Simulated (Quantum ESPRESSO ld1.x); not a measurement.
Fm I, 100 electrons, occupied as [Rn] 5f12 7s2.

All-electron calculation, non-relativistic Kohn-Sham, LDA (Slater exchange, Perdew-Zunger correlation), spin-unpolarised, spherical densities, point nucleus; relativity is left out, which matters for an element this heavy. Program: ld1.x of Quantum ESPRESSO 7.5.

Energy parts (eV):
| part | energy |
|---|---|
| total | -851080.05 |
| kinetic | 850864.24 |
| electron-nucleus | -2020307.17 |
| Hartree | 331662.67 |
| exchange-correlation | -13299.80 |

Orbitals (lengths in bohr, moments of r in powers of bohr; r(max) is where P^2 peaks):
| orbital | occ. | eigenvalue (eV) | r(max) |
|---|---|---|---|
| 1s | 2 | -119385 | 0.010 |
| 2s | 2 | -21056.7 | 0.054 |
| 2p | 6 | -20435.4 | 0.042 |
| 3s | 2 | -5446.60 | 0.146 |
| 3p | 6 | -5135.87 | 0.137 |
| 3d | 10 | -4553.34 | 0.106 |
| 4s | 2 | -1427.08 | 0.314 |
| 4p | 6 | -1279.22 | 0.309 |
| 4d | 10 | -1001.77 | 0.297 |
| 4f | 14 | -613.479 | 0.247 |
| 5s | 2 | -308.415 | 0.630 |
| 5p | 6 | -248.024 | 0.646 |
| 5d | 10 | -140.623 | 0.683 |
| 6s | 2 | -39.3945 | 1.37 |
| 6p | 6 | -23.2068 | 1.50 |
| 5f | 12 | -14.1216 | 0.795 |
| 7s | 2 | -3.4662 | 3.88 |

The highest occupied level is 7s at -3.466 eV. For comparison, the ionisation energy in NIST's Atomic Spectra Database is 6.5 eV (semi-empirical). In exact Kohn-Sham theory the highest level is minus the ionisation energy, but local and semilocal functionals leave it too shallow, through self-interaction and a potential that decays too fast; potentials with the right tail come closer. The density falls to 0.001 e/bohr^3 at r = 5.38 bohr.

Beside tabulated values, note that spin-unpolarised runs miss the spin-polarisation part of the exchange energy of open shells.

The run behind this took 0.79 s on one thread (processor not recorded).
